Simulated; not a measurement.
The numbers below are computed, except where a source is named.
Question: These are the eigenvalues of the occupied orbitals of an atom or ion with whole-number occupations (eV). Level of theory: scalar-relativistic Kohn-Sham, exchange-only LDA, spin-polarised, spherical densities, point nucleus (a radial shooting solver on a logarithmic mesh with Libxc functionals).

1s down: -114656.6
1s up: -114656.6
2s up: -22718.35
2s down: -22717.94
2p up: -19219.84
2p down: -19219.48
3s up: -6955.266
3s down: -6948.407
3p up: -5979.171
3p down: -5972.005
3d up: -5127.223
3d down: -5121.565
4s up: -2863.453
4s down: -2854.035
4p up: -2523.086
4p down: -2514.301
4d up: -2190.900
4d down: -2182.175
4f up: -1865.684

Which element is it, and in what charge state? The configuration may be excited. Open shells, if any, are filled with parallel spins first.

Answer: Z = 91, protactinium, charge +41: Pa41+ in [Kr] 4d10 4f4. The list shows which subshells hold electrons but not how many an open one holds; the 1s level, -4213.6 hartree, gives Z - s = 91.8 by -(Z - s)^2/2, which with screening and relativity narrows Z to a few neighbours, and the depths of the outer levels then fix element, charge and occupations together.

The run behind this needed 0.23 s on one thread (processor not recorded).
